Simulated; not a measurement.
A set of 12 reactions (silylene extrusion), with CCSD(T)/CBS values in kJ/mol:

| reaction | ΔE |
| --- | --- |
| `N[SiH2]C[SiH](N)Cl` → `C[SiH2]N` + `N[Si]Cl` | 153.7 |
| `NC#C[SiH3]` → `C#CN` + `[SiH2]` | 280.2 |
| `C[Si@@H](O)[Si@H](O)Cl` → `C[SiH](O)Cl` + `O[SiH]` | 164.2 |
| `O[SiH2]C=S` → `C=S` + `O[SiH]` | 196.0 |
| `CC(F)(F)[SiH2]F` → `CC(F)F` + `F[SiH]` | 170.3 |
| `C[Si](Cl)(Cl)I` → `Cl[Si]Cl` + `CI` | 290.0 |
| `BC([SiH3])[SiH2]Cl` → `BC[SiH3]` + `[SiH]Cl` | 218.6 |
| `C[Si](N)(Cl)Cl` → `Cl[Si]Cl` + CH₃NH₂ | 312.5 |
| `CO[SiH2]C#N` → `C#N` + `CO[SiH]` | 225.3 |
| `NBC[SiH2]Cl` → `CBN` + `[SiH]Cl` | 213.0 |
| `N[SiH2]C[SiH](N)Cl` → `N[SiH2]CCl` + `N[SiH]` | 366.0 |
| `B[SiH](Cl)Br` → `BBr` + `[SiH]Cl` | 179.8 |

Gas-phase electronic energies from the program, PBE0-D4/def2-TZVP geometries. CCSD(T)/CBS is the MP2 limit (def2-TZVPP, def2-QZVPP) plus CCSD(T) − MP2 in def2-TZVPP, frozen cores. This one scheme is used for every species. Functionals use def2-TZVPP. B3LYP here is the variant with VWN-RPA as its local correlation; programs differ in this. def2 core potentials past Kr. For Br, I outer-core shells are correlated without core-valence functions, which leaves a few kJ/mol of doubt a bond. Scalar relativity is left out up to krypton. One conformer a species, not always the lowest. Close contacts that the SMILES don't draw, and that count in the energies: Br···B 2.50 Å in `B[SiH](Cl)Br`.

Give the mean, mean absolute and largest difference (level minus CCSD(T)/CBS, kJ/mol) for: r2SCAN-D4, PBE0-D4, B3LYP-D4, ωB97X-V, ωB97M-V, B2PLYP, r2SCAN, B3LYP, MP2/def2-TZVPP, SCS-MP2/def2-TZVPP, HF/def2-QZVPP, MP2/def2-QZVPP, HF/CBS(def2), CCSD/CBS(def2). (Estimate.)

The calculation gave: 
| level | mean | mean absolute | largest |
| --- | --- | --- | --- |
| r2SCAN-D4 | 16.3 | 16.3 | 26.0 |
| PBE0-D4 | 9.4 | 9.4 | 20.9 |
| B3LYP-D4 | -9.2 | 9.2 | -17.1 |
| ωB97X-V | 8.2 | 8.2 | 10.2 |
| ωB97M-V | -6.9 | 6.9 | -10.6 |
| B2PLYP | -12.2 | 12.2 | -19.5 |
| r2SCAN | 13.1 | 13.1 | 23.8 |
| B3LYP | -28.1 | 28.1 | -41.6 |
| MP2/def2-TZVPP | 12.9 | 12.9 | 17.5 |
| SCS-MP2/def2-TZVPP | -0.6 | 2.9 | -7.3 |
| HF/def2-QZVPP | -19.2 | 19.7 | -42.0 |
| MP2/def2-QZVPP | 16.8 | 16.8 | 23.2 |
| HF/CBS(def2) | -19.2 | 19.7 | -42.0 |
| CCSD/CBS(def2) | -3.0 | 3.0 | -6.5 |

The largest T1 diagnostic in the set is 0.016, for `C=S` (customary mark 0.02).

CCSD(T)/CBS is a level of theory with its own doubt, and the functionals carry their triple-zeta basis error, so these figures describe this set and don't rank the functionals.

Wall-clock times of runs on species here (3 to 15 atoms): PBE0-D4/def2-TZVPP single point (31 runs), 0.25 to 6 s each on 2 to 4 threads, plus one NVIDIA H100 GPU for 2 of the runs; B97M-V/def2-TZVPP single point (26 runs), 0.65 to 14 s each on 2 to 4 threads; PBE0-D4/def2-TZVP relaxation (31 runs), 1.3 s to 2.7 min each on 2 to 4 threads, plus one NVIDIA H100 GPU for 2 of the runs; PBE0-D4/def2-TZVP vibrational analysis (26 runs), 0.9 s to 3.2 min each on 2 to 4 threads. They ran on various AMD EPYC, Arm Neoverse and Intel Xeon processors (where recorded). Some hosts and some GPUs were shared, so the times are rough. The program was a development build.
